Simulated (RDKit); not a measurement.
RDKit input (MMFF94):

```python
from rdkit import Chem
from rdkit.Chem import AllChem, rdDetermineBonds

mol = Chem.MolFromXYZFile('mol.xyz')
rdDetermineBonds.DetermineBonds(mol, charge=1)
print('SMILES', Chem.MolToSmiles(Chem.RemoveHs(mol)))
ff = AllChem.MMFFGetMoleculeForceField(mol, AllChem.MMFFGetMoleculeProperties(mol))
e0 = ff.CalcEnergy()
flag = ff.Minimize(maxIts=5000, forceTol=1e-5)
print(f'energy {e0:.4f} -> {ff.CalcEnergy():.4f} kcal/mol, converged: {flag == 0}')
print(Chem.MolToXYZBlock(mol))
```
mol.xyz:
```
11

C      0.00751336     1.37087273     0.17539980
C     -1.14438497     0.35348504     0.23860383
S     -0.00513306    -1.04373398    -0.26528146
C      1.14640594     0.33962309     0.24881721
H      0.00839729     2.10697436     0.97620320
H      0.01493500     1.89327114    -0.78020484
H     -1.99362645     0.46471405    -0.42827414
H     -1.47835350     0.10685418     1.24474232
H      2.00284367     0.44053075    -0.41045608
H      1.46838097     0.08902300     1.25788018
H      0.00234600    -0.78550894    -1.59231227
```

Output:

```
SMILES C1C[SH+]C1
energy 8.7669 -> 5.4159 kcal/mol, converged: True
11

C      0.007515    1.326790    0.114849
C     -1.125803    0.294114    0.292742
S     -0.004241   -1.007961   -0.411232
C      1.126595    0.280480    0.302917
H      0.009060    2.134080    0.854540
H      0.014851    1.798095   -0.877500
H     -2.023922    0.496759   -0.295923
H     -1.409381    0.094847    1.330684
H      2.032384    0.472205   -0.277598
H      1.398351    0.077852    1.343368
H      0.003915   -0.631157   -1.711730
```

MMFF94 has no atom type of its own for a sulfonium sulfur, so this cation (S-protonated thietane) lies outside the force field's domain, and a converged minimisation doesn't vouch for its energy or geometry.

The geometry given is a B3LYP-D3(BJ)/def2-TZVP minimum.
